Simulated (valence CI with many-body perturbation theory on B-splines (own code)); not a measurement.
**E1 line list for Mt77+**

Level of theory: valence CI with perturbative core correlation (CI+MBPT): four valence electrons over a frozen Dirac-Fock core [Ar] 3d10, radial functions for each j: 11 s, 11 p, 9 d, 7 f, 5 g, 2 h, 1 i, with the one-electron correlation potential Σ1, the two-electron term Σ2, the three-electron term Σ3, Breit, model QED; selected CI, second order for the rest (own B-spline code, finite nucleus).

No measured spectrum was set against this ion. As an estimate, large intervals hold to a few tenths of a per cent, small ones and those within an open d or f shell to about a per cent.

Lines 101 to 150 of 254 in falling wavelength, among levels below 173.07 Ry, chosen from the strongest by gf and those to the six lowest levels. Wavelengths and rates use the calculated energies. Electric multipoles are in the length gauge, E1 and E2 with the static RPA response of the core. Weak lines are less certain than strong ones. Lines between different terms over intervals too small for the method are left out, as are lines whose strength nearly cancels. The highest levels of a list are the least certain.

Levels are named by their leading jj configuration (3d3/2^4 stands for four electrons in 3d with j = 3/2), which in mixed levels can hold well under half, so a name can repeat and another be missing. Letters in brackets count levels of one name in rising energy.

```csv
λ vac (nm),Upper,Lower,A (s⁻¹),S (a.u.) with core polarisation,S without
2.738,(4s 4p1/2 4p3/2 4d5/2) J=3 [a],(4s 4p1/2 4p3/2^2) J=2 [a],2.17e+12,1.54e-01,1.60e-01
2.735,(4s 4p1/2 4p3/2 4d5/2) J=2 [d],(4s 4p1/2 4p3/2^2) J=2 [b],3.46e+11,1.75e-02,1.82e-02
2.728,(4s 4p1/2 4p3/2 4d5/2) J=2 [d],(4s 4p1/2 4p3/2^2) J=1 [a],9.05e+11,4.54e-02,4.72e-02
2.711,(4s 4p1/2^2 4f5/2) J=2,(4s 4p1/2^2 4d3/2) J=2,1.86e+11,9.12e-03,9.48e-03
2.708,(4s 4p1/2 4p3/2 4d5/2) J=4 [c],(4s 4p1/2 4p3/2^2) J=3,1.84e+12,1.62e-01,1.68e-01
2.708,(4s^2 4p3/2 4d5/2) J=3,(4s^2 4p3/2^2) J=2,3.63e+12,2.49e-01,2.59e-01
2.695,(4s 4p1/2 4p3/2 4d5/2) J=3 [b],(4s 4p1/2 4p3/2^2) J=2 [a],5.39e+11,3.65e-02,3.79e-02
2.694,(4s 4p1/2^2 4f5/2) J=3,(4s 4p1/2^2 4d3/2) J=2,1.28e+12,8.68e-02,9.01e-02
2.688,(4s 4p1/2^2 4d5/2) J=2,(4s 4p1/2^2 4p3/2) J=2,2.50e+11,1.20e-02,1.25e-02
2.682,(4s 4p1/2 4p3/2 4d5/2) J=1 [a],(4s 4p1/2 4p3/2^2) J=2 [a],2.58e+11,7.39e-03,7.68e-03
2.672,(4s^2 4p1/2 4f5/2) J=3,(4s^2 4p1/2 4d3/2) J=2,1.36e+12,8.95e-02,9.30e-02
2.670,(4s^2 4p3/2 4d5/2) J=1,(4s^2 4p3/2^2) J=2,2.39e+11,6.74e-03,7.02e-03
2.668,(4s 4p1/2^2 4f5/2) J=2,(4s 4p1/2^2 4d3/2) J=1,1.36e+12,6.38e-02,6.63e-02
2.629,(4s 4p1/2 4p3/2 4d5/2) J=3 [c],(4s 4p1/2 4p3/2^2) J=2 [a],6.94e+11,4.36e-02,4.53e-02
2.613,(4s 4p1/2 4p3/2 4d5/2) J=3 [d],(4s 4p1/2 4p3/2^2) J=3,1.68e+11,1.04e-02,1.08e-02
2.608,(4s^2 4p1/2 4f5/2) J=2,(4s^2 4p1/2 4d3/2) J=2,1.88e+11,8.24e-03,8.57e-03
2.326,(4s^2 4p1/2 4f5/2) J=2,(4s 4p1/2^2 4p3/2) J=1,8.07e+10,2.51e-03,2.61e-03
2.315,(4s^2 4p3/2^2) J=2,(4s^2 4p1/2 4d3/2) J=2,5.00e+09,1.53e-04,1.60e-04
2.274,(4s^2 4p1/2 4f5/2) J=3,(4s 4p1/2^2 4p3/2) J=2,7.05e+08,2.86e-05,2.98e-05
2.227,(4s^2 4p1/2 4f5/2) J=2,(4s 4p1/2^2 4p3/2) J=2,1.20e+08,3.29e-06,3.44e-06
2.091,(4s^2 4p3/2^2) J=2,(4s 4p1/2^2 4p3/2) J=1,1.34e+10,3.03e-04,3.16e-04
2.065,(4s^2 4p1/2 4f7/2) J=3,(4s 4p1/2^2 4p3/2) J=2,1.29e+09,3.92e-05,4.06e-05
2.039,(4s^2 4p3/2^2) J=0,(4s 4p1/2^2 4p3/2) J=1,6.68e+09,2.80e-05,2.92e-05
2.011,(4s^2 4p3/2^2) J=2,(4s 4p1/2^2 4p3/2) J=2,2.76e+09,5.55e-05,5.77e-05
1.312,(4s 4p1/2^2 4f5/2) J=2,(4s^2 4p1/2 4p3/2) J=2,6.67e+10,3.72e-04,3.88e-04
1.308,(4s 4p1/2^2 4f5/2) J=3,(4s^2 4p1/2 4p3/2) J=2,2.67e+10,2.07e-04,2.16e-04
1.303,(4s 4p1/2^2 4f5/2) J=2,(4s^2 4p1/2 4p3/2) J=1,1.86e+10,1.02e-04,1.06e-04
1.298,(4p1/2^2 4p3/2^2) J=2,(4s^2 4p1/2 4d3/2) J=2,8.20e+08,4.43e-06,4.59e-06
1.252,(4s 4p1/2 4p3/2^2) J=2 [a],(4s^2 4p1/2 4p3/2) J=2,5.88e+10,2.85e-04,2.99e-04
1.251,(4s 4p1/2 4p3/2 4d5/2) J=2 [a],(4s^2 4p1/2 4d5/2) J=2,3.04e+12,1.47e-02,1.53e-02
1.249,(4s 4p1/2 4p3/2 4d3/2) J=1 [a],(4s^2 4p1/2 4d3/2) J=2,2.42e+11,6.98e-04,7.29e-04
1.248,(4s 4p1/2 4p3/2 4d3/2) J=2 [a],(4s^2 4p1/2 4d3/2) J=2,8.53e+11,4.09e-03,4.27e-03
1.244,(4s 4p1/2 4p3/2^2) J=2 [a],(4s^2 4p1/2 4p3/2) J=1,5.33e+12,2.53e-02,2.64e-02
1.242,(4s 4p1/2 4p3/2 4d3/2) J=3 [a],(4s^2 4p1/2 4d3/2) J=2,4.56e+11,3.01e-03,3.15e-03
1.236,(4s 4p1/2^2 4f7/2) J=3,(4s^2 4p1/2 4p3/2) J=2,1.44e+11,9.37e-04,9.77e-04
1.233,(4s 4p1/2 4p3/2 4d5/2) J=3 [b],(4s^2 4p1/2 4d5/2) J=3,3.44e+12,2.23e-02,2.33e-02
1.231,(4s 4p1/2 4p3/2^2) J=3,(4s^2 4p1/2 4p3/2) J=2,4.34e+12,2.80e-02,2.92e-02
1.228,(4s 4p1/2 4p3/2 4d5/2) J=4 [b],(4s^2 4p1/2 4d5/2) J=3,3.23e+12,2.66e-02,2.77e-02
1.226,(4s 4p1/2 4p3/2 4d5/2) J=2 [b],(4s^2 4p1/2 4d5/2) J=3,3.40e+12,1.54e-02,1.61e-02
1.225,(4p1/2^2 4p3/2^2) J=2,(4s 4p1/2^2 4p3/2) J=1,1.04e+13,4.71e-02,4.91e-02
1.219,(4s 4p1/2 4p3/2 4d5/2) J=3 [c],(4s^2 4p1/2 4d5/2) J=3,6.30e+11,3.94e-03,4.13e-03
1.218,(4p1/2^2 4p3/2 4d3/2) J=2,(4s 4p1/2^2 4d3/2) J=2,3.52e+12,1.57e-02,1.64e-02
1.217,(4s 4p1/2 4p3/2 4d5/2) J=3 [c],(4s^2 4p1/2 4d5/2) J=2,2.05e+13,1.27e-01,1.33e-01
1.215,(4s 4p1/2 4p3/2 4d5/2) J=4 [c],(4s^2 4p1/2 4d5/2) J=3,1.16e+13,9.27e-02,9.68e-02
1.213,(4s 4p1/2 4p3/2^2) J=0,(4s^2 4p1/2 4p3/2) J=1,1.02e+13,8.99e-03,9.38e-03
1.210,(4s 4p1/2 4p3/2 4d5/2) J=1 [b],(4s^2 4p1/2 4d5/2) J=2,8.02e+12,2.11e-02,2.20e-02
1.210,(4s 4p1/2 4p3/2 4d3/2) J=1 [d],(4s^2 4p1/2 4d3/2) J=1,1.27e+13,3.34e-02,3.49e-02
1.209,(4p1/2^2 4p3/2 4d3/2) J=2,(4s 4p1/2^2 4d3/2) J=1,4.37e+12,1.91e-02,1.99e-02
1.209,(4s 4p1/2 4p3/2 4d3/2) J=2 [b],(4s^2 4p1/2 4d3/2) J=2,1.33e+13,5.81e-02,6.07e-02
1.208,(4s 4p1/2 4p3/2 4d3/2) J=2 [d],(4s^2 4p1/2 4d3/2) J=1,2.42e+13,1.05e-01,1.10e-01
```

The calculation behind this needed 3.5 min of wall time on one thread of Arm Neoverse V1. The host was shared, so the time is rough.
